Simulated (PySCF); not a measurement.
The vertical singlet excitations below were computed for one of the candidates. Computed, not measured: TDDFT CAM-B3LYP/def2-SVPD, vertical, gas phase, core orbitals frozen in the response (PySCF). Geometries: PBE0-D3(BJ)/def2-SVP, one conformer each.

```
state  E (eV)       f  main configurations (H = HOMO, L = LUMO)
   S1    7.67  0.0054                                 H→L (83%)
   S2    8.27   0.017                  H→L+1 (65%), H→L+2 (13%)
   S3    8.50   0.019                               H→L+2 (71%)
   S4    8.68   0.016     H→L+3 (40%), H-1→L (17%), H→L+5 (11%)
   S5    8.90  0.0057     H→L+4 (55%), H→L+5 (15%), H→L+6 (10%)
   S6    9.01   0.061      H→L+5 (46%), H-1→L (20%), H→L+3 (9%)
```

Question: Which candidate is it?
A. `CC(=O)[C@@H]1CCOBO1`
B. `C[C@@]1(OC(F)F)CO1`
C. `N#CCC(=S)OCF`
D. `FC[C@@H]1OC[C@H](F)O1`

Answer: D. Its S1 lies at 7.67 eV; the nearest of the others has S1 at 8.34 eV. S1 is HOMO→LUMO (83%). Löwdin shares by element: HOMO oxygen 43% or more, carbon 30% or more (atoms not listed hold the other 28%); LUMO carbon 30% or more, hydrogen 23% or more (atoms not listed hold the other 47%). At the same level the other candidates give, for their lowest levels:
- `N#CCC(=S)OCF`: 3.29 eV (f 0.000); 5.62 eV (f 0.193); 6.58 eV (f 0.001); 6.70 eV (f 0.069); 7.05 eV (f 0.029); HOMO -8.83, LUMO -1.27 eV
- `C[C@@]1(OC(F)F)CO1`: 8.34 eV (f 0.007); 8.56 eV (f 0.006); 8.84 eV (f 0.025); 9.02 eV (f 0.046); 9.29 eV (f 0.021); HOMO -10.27, LUMO 1.22 eV
- `CC(=O)[C@@H]1CCOBO1`: 4.39 eV (f 0.000); 7.08 eV (f 0.017); 7.35 eV (f 0.008); 7.60 eV (f 0.017); 7.72 eV (f 0.026); T1 3.84 eV; HOMO -8.99, LUMO 0.19 eV
Triplets come from the Tamm–Dancoff approximation.

Time and hardware: 4 timed runs behind this (TDDFT CAM-B3LYP/def2-SVPD; inputs of 12 to 18 atoms) took 49 s to 5.1 min of wall time each, on one thread of Arm Neoverse N1 (where recorded). Some hosts were shared with other jobs, which can slow a run.
